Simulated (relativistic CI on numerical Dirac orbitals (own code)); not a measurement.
**Electric-dipole lines of Mt XXXVII**

Calculated at this level of theory: Dirac-Coulomb-Breit CI, orbitals from a KLI potential per configuration, a model potential for QED, unscaled Slater integrals (own radial code, finite nucleus).

Configuration list (outside the closed core [Kr] 4d10 4f14): 5s²5p⁶5d⁵, 5s²5p⁶5d⁴5f, 5s²5p⁵5d⁶, 5s²5p⁶5d³5f6s, 5s²5p⁶5d⁴6p, 5s²5p⁶5d³6s6p, 5s²5p⁶5d³6s², 5s²5p⁶5d²5f6s², 5s²5p⁶5d²6s²6p, 5p⁶5d⁷, 5p⁵5d⁸. Double excitations out of closed p, d and f shells are left out; levels of such configurations are missing from the list, as are those of other unlisted configurations, and high levels can miss mixing partners.

```
λ vac (Å)                 Lower                      Upper   A (s⁻¹)        gf  Branching (%)
   48.588   5s²5p⁶5d⁵ ²D5/2 [1]   5s²5p⁶5d⁴5f ²D°5/2 [160]  6.26e+12  1.33e+01           99.8
   48.589   5s²5p⁶5d⁵ ²D5/2 [1]     5s²5p⁵5d⁶ ²F°5/2 [159]  1.64e+12  3.48e+00           96.9
   48.677   5s²5p⁶5d⁵ ²D5/2 [1]   5s²5p⁶5d⁴5f ²F°7/2 [154]  6.10e+12  1.73e+01           99.8
   48.772   5s²5p⁶5d⁵ ²D5/2 [1]   5s²5p⁶5d⁴5f ⁴F°7/2 [151]  9.98e+11  2.85e+00           93.0
   48.794   5s²5p⁶5d⁵ ²D5/2 [1]   5s²5p⁶5d⁴5f ²D°3/2 [149]  6.22e+12  8.88e+00           99.7
   52.762   5s²5p⁶5d⁵ ⁶S5/2 [2]   5s²5p⁶5d⁴5f ²F°7/2 [199]  2.96e+11  9.89e-01           43.4
   53.665   5s²5p⁶5d⁵ ⁴G7/2 [3]   5s²5p⁶5d⁴5f ²F°7/2 [199]  1.94e+11  6.70e-01           28.4
   54.006  5s²5p⁶5d⁵ ²H11/2 [5]   5s²5p⁶5d⁴5f ²G°9/2 [195]  2.02e+11  8.85e-01           62.0
   58.245   5s²5p⁶5d⁵ ⁴G7/2 [3]   5s²5p⁶5d⁴5f ²H°9/2 [126]  1.81e+11  9.22e-01           34.4
   58.276   5s²5p⁶5d⁵ ⁶S5/2 [2]   5s²5p⁶5d⁴5f ⁴D°7/2 [118]  2.31e+11  9.42e-01           30.7
   58.693  5s²5p⁶5d⁵ ²H11/2 [5]  5s²5p⁶5d⁴5f ²H°11/2 [124]  1.26e+11  7.80e-01           26.7
   59.134   5s²5p⁶5d⁵ ⁶S5/2 [2]     5s²5p⁵5d⁶ ²F°7/2 [110]  1.58e+11  6.64e-01           28.3
   59.141   5s²5p⁶5d⁵ ²G9/2 [6]  5s²5p⁶5d⁴5f ²H°11/2 [124]  3.45e+11  2.17e+00           73.2
   59.251  5s²5p⁶5d⁵ ²H11/2 [5]   5s²5p⁶5d⁴5f ²G°9/2 [120]  1.89e+11  9.97e-01           37.6
   59.379   5s²5p⁶5d⁵ ⁴G7/2 [3]   5s²5p⁶5d⁴5f ⁴D°7/2 [118]  2.28e+11  9.65e-01           30.3
   59.549   5s²5p⁶5d⁵ ⁴P1/2 [8]   5s²5p⁶5d⁴5f ²D°3/2 [128]  4.60e+11  9.78e-01           73.6
   59.586   5s²5p⁶5d⁵ ²F7/2 [9]   5s²5p⁶5d⁴5f ²G°7/2 [127]  3.86e+11  1.64e+00           73.7
   59.782  5s²5p⁶5d⁵ ²H11/2 [5]  5s²5p⁶5d⁴5f ²I°13/2 [117]  3.85e+11  2.89e+00           99.9
   59.831   5s²5p⁶5d⁵ ²F7/2 [9]   5s²5p⁶5d⁴5f ⁴D°5/2 [125]  3.38e+11  1.09e+00           52.1
   59.951   5s²5p⁶5d⁵ ⁴G7/2 [3]   5s²5p⁶5d⁴5f ⁴G°9/2 [113]  1.52e+11  8.17e-01           35.1
   59.962   5s²5p⁶5d⁵ ²D5/2 [7]   5s²5p⁶5d⁴5f ²F°7/2 [122]  2.39e+11  1.03e+00           41.7
   60.087   5s²5p⁶5d⁵ ²G9/2 [6]   5s²5p⁶5d⁴5f ⁴D°7/2 [118]  2.29e+11  9.90e-01           30.4
   60.201  5s²5p⁶5d⁵ ²H11/2 [5]   5s²5p⁶5d⁴5f ⁴G°9/2 [113]  1.52e+11  8.26e-01           35.2
   60.320  5s²5p⁶5d⁵ ²H11/2 [5]  5s²5p⁶5d⁴5f ⁴H°11/2 [112]  2.31e+11  1.52e+00           82.5
   60.350   5s²5p⁶5d⁵ ²D5/2 [1]    5s²5p⁶5d⁴5f ⁴G°7/2 [48]  3.16e+11  1.38e+00           99.3
   60.999   5s²5p⁶5d⁵ ²G9/2 [6]     5s²5p⁵5d⁶ ²F°7/2 [110]  3.36e+11  1.50e+00           60.2
   61.055  5s²5p⁶5d⁵ ²H11/2 [5]     5s²5p⁵5d⁶ ²G°9/2 [105]  2.39e+11  1.34e+00           64.5
   61.293   5s²5p⁶5d⁵ ⁴G7/2 [3]     5s²5p⁵5d⁶ ⁴F°7/2 [103]  1.74e+11  7.83e-01           48.7
   62.082   5s²5p⁶5d⁵ ²D5/2 [1]      5s²5p⁵5d⁶ ²D°5/2 [47]  3.85e+11  1.33e+00           96.1
   62.227   5s²5p⁶5d⁵ ²D5/2 [1]      5s²5p⁵5d⁶ ²P°3/2 [46]  2.56e+11  5.95e-01           93.9
```

Terms are leading LS components. Brackets give the number of a level in order of energy, since labels repeat. The list gives strong lines, with weight on those to low levels, without lines whose two gauges differ by over a factor of 2.5, among the lowest 200 of 1569 levels, so that lines to higher ones, which can be the strongest, are missing. Levels whose partners in the same complex of configurations lie outside the list can be far off, and so can their lines. Rates are taken at the computed energies, electric ones in the length gauge.

At this charge energies of transitions that change n are usually good to better than 1 %, and those within a shell (Δn = 0) to a few per cent. Terms inside the open d or f shell come out 10 to 20 % too wide with unscaled integrals.

LS names give the leading component of a level, which can be under half, so a name can repeat, a term be missing and a line seem to break the LS rules.

Time and hardware: the calculation behind this needed 0.98 s of wall time on one thread of Intel Xeon 6975P-C (Granite Rapids). The host was shared with other jobs, which can slow a run.
